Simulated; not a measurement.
# Ligand exchange: Ti(CH3)3F + SiH2(CH3)F → Ti(CH3)2F2 + SiH2(CH3)2

Species: Ti(CH3)3F, singlet; SiH2(CH3)F, singlet; Ti(CH3)2F2, singlet; SiH2(CH3)2 (dimethylsilane), singlet. The partners trade CH3 for F: Ti–CH3 and Si–F bonds give way to Ti–F and Si–CH3.

Shapes, held fixed at every level: PBE0-D4/def2-TZVP. Programs: an electronic-structure code. The zero-point and thermal change to 298 K, harmonic and unscaled (PBE0-D4/def2-TZVP), is +4.5 kJ/mol.

Task: Estimate ΔH(298 K) of this reaction.

Result: The highest level, CCSD(T)/def2-TZVPP, gives ΔH(298 K) = -79.7 kJ/mol; the levels span -103.1 to -75.5. The column of differences is taken from that level and isn't an error. No measured value is set beside it here. Outer-core shells of Ti are correlated, in sets that cover them unevenly. Core time is wall time times threads, on shared x86 and Arm servers, and rough.

| level | kind | ΔH(298 K) (kJ/mol) | less CCSD(T)/def2-TZVPP | core time (sum over the molecules) |
| --- | --- | --- | --- | --- |
| SPW92/def2-TZVPP | LDA | -94.3 | -14.6 | 21 s |
| PBE-D4/def2-TZVPP | GGA | -93.0 | -13.3 | 44 s |
| B3LYP-D4/def2-TZVPP | global hybrid | -80.9 | -1.2 | 71 s |
| BHLYP-D4/def2-TZVPP | global hybrid | -75.5 | +4.2 | 43 s |
| PBE0-D4/def2-TZVPP | global hybrid | -86.4 | -6.7 | 41 s |
| CCSD(T)/def2-SVP | coupled cluster or CI | -103.1 | -23.4 | 2.2 min |
| CCSD(T)/def2-TZVPP | coupled cluster or CI | -79.7 | 0.0 | 70 min |

Cost: 32 timed runs behind this (inputs of 8 to 14 atoms) took 0.7 s to 7.6 min of wall time each (median 3.5 s), on 2 to 8 threads of AMD EPYC 7R13 or Arm Neoverse V1 (where recorded), plus one NVIDIA H100 GPU for one of the runs. Some hosts and some GPUs were shared, so the times are rough. The program was a development build.
